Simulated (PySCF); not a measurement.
Here is a job for PySCF.
```python
from pyscf import gto, scf, cc

mol = gto.Mole()
mol.atom = '''
    O     0.003210    0.037124    1.100777
    C    -0.004705    1.132784    0.306132
    C     0.006077   -1.038904    0.290733
    C    -0.006685    0.732466   -0.983357
    C     0.000199   -0.672687   -1.022982
    H    -0.008057    2.094604    0.774367
    H     0.012330   -2.003975    0.757835
    H     0.000727   -1.309578   -1.881567
'''
mol.basis = '6-31g'
mol.charge = 0
mol.spin = 1
mol.verbose = 5
mol.build()

mf = scf.UHF(mol)
mf.kernel()

mycc = cc.CCSD(mf)
mycc.diis_space = 3
mycc.kernel()
print('E(CCSD) = %.10f' % mycc.e_tot)
mf.analyze()
```

Question: Estimate the number of basis functions that CCSD/6-31G (PySCF) returns for this input.

Answer: 51

Question: Give the SCF-reference <S^2> at the level CCSD/6-31G.

Answer: 1.149

Question: What nuclear repulsion energy does CCSD/6-31G give?

Answer: 153.5176 Eh

The <S^2> belongs to the UHF state on which the SCF converged, which isn't shown to be the lowest. It lies well above that of a pure doublet, so this reference is strongly spin-contaminated. The number of basis functions and the nuclear repulsion energy don't depend on the electronic state.
